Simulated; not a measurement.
A set of 12 reactions (hydrogenolysis), with CCSD(T)/CBS values in kJ/mol:

| reaction | ΔE |
| --- | --- |
| `CCC(C)(C)C(C)C` + H₂ → `CCC` + `CCC(C)C` | -56.3 |
| `C[SiH2]B[NH][AlH2]` + H₂ → `B[SiH2]C` + `[NH2][AlH2]` | 103.4 |
| `CB[S][GeH3]` + H₂ → `BC` + `[SH][GeH3]` | 81.1 |
| `[AlH2][BH]O[SiH3]` + H₂ → `BO[SiH3]` + `[AlH3]` | -57.2 |
| `FC#[C][GeH3]` + H₂ → `C#[C][GeH3]` + H–F | -161.6 |
| `[GaH2][C]1=NC1` + H₂ → `C1=NC1` + `[GaH3]` | 6.8 |
| `CN(C)[SiH]([SiH3])Cl` + H₂ → `[SiH3][SiH2]Cl` + `CNC` | 48.8 |
| `CB(C)CCl` + H₂ → `CBC` + `CCl` | -9.2 |
| `BC(Cl)C(=C)F` + H₂ → `BCCl` + `C=CF` | -27.8 |
| `CO[SiH](F)CC[SiH2]F` + H₂ → `CO[SiH](C)F` + `C[SiH2]F` | -85.5 |
| `COC(OC)(OC)OC` + H₂ → `COC(OC)OC` + CH₃OH | -26.7 |
| `C[CH](C)[Ga]([OH])[OH]` + H₂ → `[OH][GaH][OH]` + `CCC` | -33.9 |

Isolated molecules relaxed with PBE0-D4/def2-TZVP; ΔE leaves out vibrations. CBS: MP2 limit from def2 TZ/QZ plus the TZ coupled-cluster correction, frozen cores. This one scheme is used for every species. Functionals use def2-TZVPP. B3LYP here is the variant with VWN-RPA as its local correlation; programs differ in this. For Ga, Ge outer-core shells are correlated without core-valence functions, which leaves a few kJ/mol of doubt a bond. Scalar relativity is left out up to krypton. One conformer a species, not always the lowest. Close contacts that the SMILES don't draw, and that count in the energies: Cl···B 2.12 Å in `BC(Cl)C(=C)F`.

Question: Give the mean, mean absolute and largest difference (level minus CCSD(T)/CBS, kJ/mol) for: PBE-D4, r2SCAN-D4, PBE0-D4, B3LYP-D4, ωB97X-V, B2PLYP, PBE, HF/def2-TZVPP, MP2/def2-TZVPP, CCSD(T)/def2-TZVPP, HF/def2-QZVPP, SCS-MP2/def2-QZVPP, HF/CBS(def2), MP2/CBS(def2). (An estimate is asked.)

Answer: the program gave:
| level | mean | mean absolute | largest |
| --- | --- | --- | --- |
| PBE-D4 | 6.0 | 8.3 | 30.4 |
| r2SCAN-D4 | 3.5 | 6.6 | 24.8 |
| PBE0-D4 | 0.4 | 5.9 | 20.6 |
| B3LYP-D4 | -0.8 | 5.0 | 19.9 |
| ωB97X-V | -2.5 | 6.9 | 20.6 |
| B2PLYP | -8.2 | 10.3 | -24.9 |
| PBE | -3.4 | 11.6 | 29.9 |
| HF/def2-TZVPP | -33.1 | 33.6 | -61.6 |
| MP2/def2-TZVPP | 4.9 | 5.7 | 11.8 |
| CCSD(T)/def2-TZVPP | -0.3 | 2.1 | -5.6 |
| HF/def2-QZVPP | -33.8 | 34.1 | -61.9 |
| SCS-MP2/def2-QZVPP | -2.8 | 3.0 | -7.9 |
| HF/CBS(def2) | -33.8 | 34.2 | -61.9 |
| MP2/CBS(def2) | 5.2 | 6.4 | 10.5 |

The largest T1 diagnostic in the set is 0.015, for `[OH][GaH][OH]` (customary mark 0.02).

CCSD(T)/CBS is a level of theory with its own doubt, and the functionals carry their triple-zeta basis error, so these figures describe this set and don't rank the functionals.

Wall-clock times of runs on species here (2 to 26 atoms): PBE-D4/def2-TZVPP single point (36 runs), 0.1 to 20 s each on 2 to 8 threads, plus one NVIDIA H100 GPU for 6 of the runs; r2SCAN-D4/def2-TZVPP single point (36 runs), 0.2 to 22 s each on 2 to 8 threads, plus one NVIDIA H100 GPU for 6 of the runs; PBE0-D4/def2-TZVP relaxation (36 runs), 0.15 s to 1.7 min each on 2 to 8 threads, plus one NVIDIA H100 GPU for 6 of the runs; PBE0-D4/def2-TZVP vibrational analysis (26 runs), 0.15 s to 9.1 min each on 2 to 8 threads. They ran on various AMD EPYC, Arm Neoverse and Intel Xeon processors (where recorded). Some hosts and some GPUs were shared, and the program was a development build.
